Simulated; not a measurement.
Consider the substitution at a C–Si bond: `NC[SiH2][GeH3]` + `CCO` → `CCOCN` + `[SiH3][GeH3]`.

Program: an electronic-structure code. Geometries: PBE0-D4/def2-TZVP. ΔE: electronic, gas phase. CBS: MP2 limit from def2 TZ/QZ plus the TZ coupled-cluster correction, frozen cores. For Ge outer-core shells are correlated without core-valence functions, which leaves a few kJ/mol of doubt a bond. Scalar relativity is left out up to krypton. Each species was taken in one conformer, which may not be the lowest.

`NC[SiH2][GeH3]`:

Z-matrix (Å, degrees):
```
C
Si 1 1.889
N 1 1.457 2 110.7
H 1 1.095 2 106.5 3 118.0
H 1 1.102 2 109.1 3 -127.7
Ge 2 2.382 1 110.6 3 58.3
H 2 1.490 1 109.4 3 177.7
H 2 1.487 1 110.5 3 -62.7
H 3 1.012 1 111.3 2 177.5
H 3 1.012 1 111.3 2 -63.2
H 6 1.538 2 111.7 1 -173.9
H 6 1.541 2 111.3 1 -53.6
H 6 1.540 2 110.8 1 65.7
```

`CCO`:

Z-matrix (Å, degrees):
```
C
C 1 1.513
H 1 1.092 2 110.6
H 1 1.093 2 110.8 3 120.4
H 1 1.095 2 111.1 3 -120.1
O 2 1.413 1 112.9 3 56.8
H 2 1.099 1 110.2 3 -178.8
H 2 1.093 1 110.3 3 -60.9
H 6 0.961 2 108.2 1 58.8
```

`CCOCN`:

```xyz
14

C    -1.304   -1.365   -1.107
C    -0.988   -0.169   -0.245
O     0.400   -0.117   -0.027
C     0.783    0.984    0.777
N     2.185    1.026    0.991
H    -2.378   -1.429   -1.292
H    -0.981   -2.286   -0.617
H    -0.791   -1.291   -2.068
H    -1.519   -0.237    0.718
H    -1.328    0.758   -0.734
H     0.464    1.917    0.289
H     0.272    0.919    1.748
H     2.681    1.103    0.112
H     2.504    0.185    1.454
```

`[SiH3][GeH3]`:

Cartesian coordinates in Å:
```
Si 0.986 -0.496 -0.470
Ge -0.968 0.486 0.462
H 0.647 -1.787 -1.125
H 1.991 -0.748 0.596
H 1.581 0.414 -1.485
H -2.011 0.759 -0.634
H -0.628 1.820 1.148
H -1.598 -0.449 1.508
```

```json
{"level": "CCSD/def2-TZVPP", "ΔE (kJ/mol)": "19.7"}
{"level": "MP2/def2-QZVPP", "ΔE (kJ/mol)": "28.5"}
```

Q: What does CCSD(T)/CBS give? (Estimate.)

A: Computed: +25.6 kJ/mol. The listed levels differ from it by -5.9, 2.9 kJ/mol.

Largest T1 diagnostic among the species: 0.012.

In def2-TZVPP, CCSD(T) changes the Hartree–Fock value by +14.0 kJ/mol (the triples alone add +0.6 kJ/mol) and MP2 changes it by +19.0 kJ/mol. The D4 term adds +5.1 kJ/mol with B3LYP and +2.7 kJ/mol with PBE0; it sums over pairs of atoms, weighted by their polarisabilities, and B3LYP, whose exchange is more repulsive, gets the larger term.

B3LYP here is the variant with VWN-RPA as its local correlation; programs differ in this.

CCSD(T)/CBS has its own doubt, a few kJ/mol and more with outer-core shells, so smaller differences from it don't rank the levels.

Wall-clock times of runs on species here (8 to 14 atoms): PBE0-D4/def2-TZVPP single point (4 runs), 0.8 to 4.2 s each on 2 to 4 threads; PBE0-D4/def2-TZVP relaxation (4 runs), 3.3 to 48 s each on 2 to 4 threads; MP2/def2-QZVPP single point (4 runs), 5.5 to 33 s each on 2 to 4 threads; PBE0-D4/def2-TZVP vibrational analysis (2 runs), 26 to 63 s each on 2 threads; CCSD(T)/def2-TZVPP single point (4 runs), 10 s to 5 min each on 2 to 4 threads. The processor was Arm Neoverse V1 (where recorded). Some hosts were shared, so the times are rough. The program was a development build.
